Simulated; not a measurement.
All-electron atom: Cm in [Rn] 5f8 6d1 7s1 (not the ground configuration).

Calculated with a radial shooting solver on a logarithmic mesh with Libxc functionals: Dirac Kohn-Sham, PBEsol, spin-unpolarised, spherical densities, finite nucleus; open shells are shared between the two j in proportion to 2j + 1; Fermi nuclear charge, rms radius 5.8153 fm.

Energy parts (Ry):
part                        energy
total                  -62663.7659
kinetic                 78489.8615
electron-nucleus      -163379.8657
Hartree                 23247.9017
exchange-correlation    -1021.6634

Orbitals (lengths in bohr, moments of r in powers of bohr; <r^-3> diverges for s and p1/2):
| orbital | occ. | eigenvalue (Ry) | <r> | <1/r> | <r^-3> | <r^2> |
|---|---|---|---|---|---|---|
| 1s1/2 | 2 | -9431.119 | 0.01281 | 132.3 | - | 0.0002320 |
| 2s1/2 | 2 | -1790.458 | 0.05292 | 33.80 | - | 0.003392 |
| 2p1/2 | 2 | -1731.423 | 0.04255 | 33.82 | - | 0.002310 |
| 2p3/2 | 4 | -1383.286 | 0.05334 | 23.94 | 41280 | 0.003469 |
| 3s1/2 | 2 | -458.0355 | 0.1380 | 12.24 | - | 0.02197 |
| 3p1/2 | 2 | -430.5867 | 0.1292 | 12.16 | - | 0.01962 |
| 3p3/2 | 4 | -349.4830 | 0.1486 | 9.545 | 10430 | 0.02569 |
| 3d3/2 | 4 | -305.7604 | 0.1278 | 9.450 | 1865 | 0.01916 |
| 3d5/2 | 6 | -289.7053 | 0.1334 | 8.946 | 1398 | 0.02076 |
| 4s1/2 | 2 | -119.4575 | 0.2988 | 5.255 | - | 0.1010 |
| 4p1/2 | 2 | -106.8222 | 0.2962 | 5.150 | - | 0.1000 |
| 4p3/2 | 4 | -85.21747 | 0.3338 | 4.250 | 2818 | 0.1266 |
| 4d3/2 | 4 | -65.06227 | 0.3287 | 4.075 | 477.4 | 0.1245 |
| 4d5/2 | 6 | -61.14640 | 0.3398 | 3.897 | 347.8 | 0.1328 |
| 4f5/2 | 6 | -34.59769 | 0.3250 | 3.647 | 88.19 | 0.1232 |
| 4f7/2 | 8 | -33.54034 | 0.3304 | 3.580 | 82.06 | 0.1272 |
| 5s1/2 | 2 | -26.92013 | 0.6142 | 2.364 | - | 0.4219 |
| 5p1/2 | 2 | -21.83230 | 0.6352 | 2.254 | - | 0.4534 |
| 5p3/2 | 4 | -16.44467 | 0.7153 | 1.914 | 699.2 | 0.5745 |
| 5d3/2 | 4 | -8.96246 | 0.7910 | 1.693 | 99.82 | 0.7108 |
| 5d5/2 | 6 | -8.15988 | 0.8190 | 1.624 | 71.44 | 0.7622 |
| 5f5/2 | 3.42857 | -0.24924 | 1.283 | 1.067 | 8.476 | 2.109 |
| 5f7/2 | 4.57143 | -0.15387 | 1.349 | 1.027 | 7.521 | 2.386 |
| 6s1/2 | 2 | -3.81220 | 1.361 | 0.9852 | - | 2.073 |
| 6p1/2 | 2 | -2.33058 | 1.525 | 0.8690 | - | 2.624 |
| 6p3/2 | 4 | -1.49916 | 1.800 | 0.7175 | 100.0 | 3.670 |
| 6d3/2 | 0.4 | -0.08908 | 3.665 | 0.3705 | 3.872 | 17.10 |
| 6d5/2 | 0.6 | -0.06121 | 4.169 | 0.3290 | 2.250 | 22.45 |
| 7s1/2 | 1 | -0.28303 | 4.073 | 0.3076 | - | 18.90 |

The highest occupied level is 6d5/2 at -0.833 eV. Summed over all electrons, <r^2> = 97.26 bohr^2, which gives a Langevin (diamagnetic) susceptibility term of -77 x 10^-6 cm^3/mol. The electron density at the nucleus is 8.658e+06 e/bohr^3.

Timing: the calculation behind this took 0.31 s (wall time) on one thread (processor not recorded).
